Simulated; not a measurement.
Rn4+, configuration [Hg] 6p2. Method: scalar-relativistic Kohn-Sham, XLYP, spin-polarised, spherical densities, finite nucleus; open shells are filled with parallel spins first (spin-orbit coupling, left out, can overturn this in heavy ions); Fermi nuclear charge, rms radius 5.6915 fm; computed with a radial shooting solver on a logarithmic mesh with Libxc functionals.

Local quantities along the radius. ELF = 1/(1 + alpha^2) is the electron localisation function; alpha = (tau - tau_W)/tau_unif compares the Pauli kinetic energy density with that of the uniform gas (summed over spins). tau is taken from the large components.

r (bohr),ELF,alpha
0.001078,0.999,0.02251
0.001461,0.999,0.02562
0.001981,0.999,0.03048
0.002684,0.999,0.03840
0.003667,0.997,0.05254
0.00497,0.994,0.07841
0.006736,0.983,0.1316
0.009129,0.940,0.2526
0.01247,0.766,0.5532
0.0169,0.446,1.115
0.02291,0.340,1.393
0.03104,0.542,0.9187
0.04241,0.737,0.5977
0.05748,0.638,0.7528
0.0779,0.361,1.331
0.1056,0.519,0.9633
0.1442,0.708,0.6423
0.1955,0.387,1.260
0.2649,0.437,1.134
0.359,0.718,0.6265
0.4905,0.471,1.060
0.6648,0.376,1.288
0.9009,0.668,0.7057
1.221,0.501,0.9984
1.668,0.414,1.189
2.261,0.608,0.8026
3.064,0.444,1.119
4.152,0.047,4.487
5.673,0.000,56.33

On this mesh the ELF has minima near r = 0.023, 0.078, 0.23, 0.57, 1.4 bohr, which separate the shells, and maxima near 0.042 (0.74), 0.14 (0.71), 0.36 (0.72), 0.90 (0.67), 2.3 (0.61).

Self-consistent cycle (total energy in hartree, residual of the potential): 1: -23509.89394, 3e+01; 2: -23538.63705, 1e+01; 3: -23546.16299, 1e+00; 4: -23545.95037, 1e+00; 5: -23546.01623, 4e-02; 6: -23546.02388, 9e-03; 7: -23546.02393, 5e-03; 8: -23546.02397, 1e-03; 9: -23546.02398, 4e-05; 10: -23546.02398, 2e-05; 11: -23546.02398, 5e-06; 12: -23546.02398, 2e-06; 13: -23546.02398, 1e-07; 14: -23546.02398, 1e-08.

Timing: the run behind this needed 0.43 s on one thread (processor not recorded).
